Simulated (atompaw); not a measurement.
## How hard is this zirconium (Zr) PAW (atompaw) potential?

- Element: zirconium
- Generator: atompaw 4.2.0.5
- Type: PAW
- Functional: LDA (PW92)
- Relativity: scalar-relativistic
- Frozen core: [Ar] 3d10
- Valence charge: 12
- Reference configuration: 4s2 4p6 4d2 5s2 5p0
- Partial waves: 4s (bound): rc 1.60 bohr; 5s (bound): rc 2.85 bohr; 4p (bound): rc 1.40 bohr; 5p (bound, empty): rc 2.60 bohr; 4d (bound): rc 2.85 bohr; 4d channel at 0.15 Ry: rc 2.85 bohr
- Local potential: troulliermartins scheme with l = 3 at -0.5 Ry, radius 2.80 bohr
- Core correction: smooth core density matched at 2.50 bohr
- Augmentation charge: sinc compensation charge, radius 2.45 bohr; PAW radius 2.85 bohr; waves and projectors: custom polynom vanderbiltortho

The pseudo-atom Hamiltonian at the reference potential is diagonalised in spherical Bessel functions j_l(qr) that vanish at 20 bohr, with q² up to the cutoff. All-electron valence levels (Ry): 4s -4.0070, 5s -0.3373, 4p -2.3891, 5p -0.1137, 4d -0.2745.

Problem. How do the lowest levels (Ry) of each channel move with the cutoff, and are there ghosts?

Solution.

```json
{"cutoff (Ry)": "8", "s #1": "-3.9512", "s #2": "-0.3371", "p #1": "-0.9695", "p #2": "-0.1081", "p #3": "0.0467", "d #1": "-0.2619", "f #1": "0.1032", "f #2": "0.2150", "Σ f·Δε (mRy)": "8654.5"}
{"cutoff (Ry)": "10", "s #1": "-3.9939", "s #2": "-0.3372", "p #1": "-1.8716", "p #2": "-0.1133", "p #3": "0.0460", "d #1": "-0.2728", "f #1": "0.1032", "f #2": "0.2150", "Σ f·Δε (mRy)": "3135.2"}
{"cutoff (Ry)": "12", "s #1": "-4.0043", "s #2": "-0.3372", "p #1": "-2.2159", "p #2": "-0.1136", "p #3": "0.0460", "d #1": "-0.2739", "f #1": "0.1032", "f #2": "0.2150", "Σ f·Δε (mRy)": "1046.0"}
{"cutoff (Ry)": "18", "s #1": "-4.0059", "s #2": "-0.3373", "p #1": "-2.3805", "p #2": "-0.1136", "p #3": "0.0459", "d #1": "-0.2743", "f #1": "0.1032", "f #2": "0.2149", "Σ f·Δε (mRy)": "53.9"}
{"cutoff (Ry)": "21", "s #1": "-4.0063", "s #2": "-0.3373", "p #1": "-2.3866", "p #2": "-0.1137", "p #3": "0.0459", "d #1": "-0.2745", "f #1": "0.1032", "f #2": "0.2149", "Σ f·Δε (mRy)": "16.6"}
{"cutoff (Ry)": "25", "s #1": "-4.0066", "s #2": "-0.3373", "p #1": "-2.3878", "p #2": "-0.1137", "p #3": "0.0459", "d #1": "-0.2745", "f #1": "0.1032", "f #2": "0.2149", "Σ f·Δε (mRy)": "8.8"}
{"cutoff (Ry)": "30", "s #1": "-4.0069", "s #2": "-0.3373", "p #1": "-2.3879", "p #2": "-0.1137", "p #3": "0.0459", "d #1": "-0.2745", "f #1": "0.1032", "f #2": "0.2149", "Σ f·Δε (mRy)": "7.4"}
{"cutoff (Ry)": "35", "s #1": "-4.0070", "s #2": "-0.3373", "p #1": "-2.3884", "p #2": "-0.1137", "p #3": "0.0459", "d #1": "-0.2745", "f #1": "0.1032", "f #2": "0.2149", "Σ f·Δε (mRy)": "4.1"}
{"cutoff (Ry)": "45", "s #1": "-4.0070", "s #2": "-0.3373", "p #1": "-2.3890", "p #2": "-0.1137", "p #3": "0.0459", "d #1": "-0.2745", "f #1": "0.1032", "f #2": "0.2149", "Σ f·Δε (mRy)": "0.7"}
{"cutoff (Ry)": "50", "s #1": "-4.0070", "s #2": "-0.3373", "p #1": "-2.3890", "p #2": "-0.1137", "p #3": "0.0459", "d #1": "-0.2745", "f #1": "0.1032", "f #2": "0.2149", "Σ f·Δε (mRy)": "0.3"}
{"cutoff (Ry)": "55", "s #1": "-4.0070", "s #2": "-0.3373", "p #1": "-2.3890", "p #2": "-0.1137", "p #3": "0.0459", "d #1": "-0.2745", "f #1": "0.1032", "f #2": "0.2149", "Σ f·Δε (mRy)": "0.3"}
{"cutoff (Ry)": "400", "s #1": "-4.0070", "s #2": "-0.3373", "p #1": "-2.3891", "p #2": "-0.1137", "p #3": "0.0459", "d #1": "-0.2745", "f #1": "0.1032", "f #2": "0.2149", "Σ f·Δε (mRy)": "0.0"}
```

Result: no extra level below or beside the all-electron valence levels (s, p, d, f tested); 10 mRy is reached at 25 Ry and 1 mRy at 45 Ry.

The atompaw run behind this took 6.7 s of wall time on one thread (processor not recorded).
